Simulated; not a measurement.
A structure relaxed at r2SCAN-D4/def2-SVP, charge 0, doublet:

Cartesian coordinates in Å:
```
Ce -0.0021 -0.0037 -0.0076
N 1.2367 -0.9255 -1.9539
C 2.2874 -1.2559 -1.2147
N 2.2720 -0.9979 0.0865
H 1.3399 -1.1594 -2.9367
H 3.1725 -1.7422 -1.6816
H 3.1172 -1.2851 0.5698
N -2.3598 -0.5521 -0.5672
C -2.4378 -1.4831 0.3746
N -1.3744 -1.7351 1.1267
H -3.2215 -0.4279 -1.0898
H -3.3848 -2.0450 0.5330
H -1.5286 -2.4590 1.8217
N 0.0797 2.4400 -0.4486
C 0.1508 2.7389 0.8418
N 0.1405 1.7587 1.7359
H 0.0934 3.2530 -1.0568
H 0.2180 3.7996 1.1705
H 0.2008 2.0819 2.6964
```

Question: Give its formula, name or SMILES and point group.

Answer: Ce(fmdH)3 (C₃H₉CeN₆). Point group D3 (tolerance 0.1 Å).

Question: Summarise the bond lengths by kind (pairs closer than 1.2 times the sum of covalent radii, bridged metal pairs left out).

Answer: 6 × C–N 1.33 Å; 6 × Ce–N 2.48 Å; 6 × H–N 1.02 Å; 3 × C–H 1.11 Å. The metal has 6 neighbours: N 2.48 Å, N 2.48 Å, N 2.48 Å, N 2.48 Å, N 2.48 Å, N 2.48 Å.

In the def2 sets Ce takes a core potential; there is no spin–orbit coupling. With an open 4f shell the SCF may have ended on a state above the lowest.

The r2SCAN-D4/def2-SVP relaxation behind this (19 atoms in its input) took 12 min (wall time) on 4 threads of Arm Neoverse V1. The command was `dft run in.yaml --threads 4 --pin off --events-out ev --progress --plain --max-ram 6963MiB`. The host was shared, and the program was a development build.
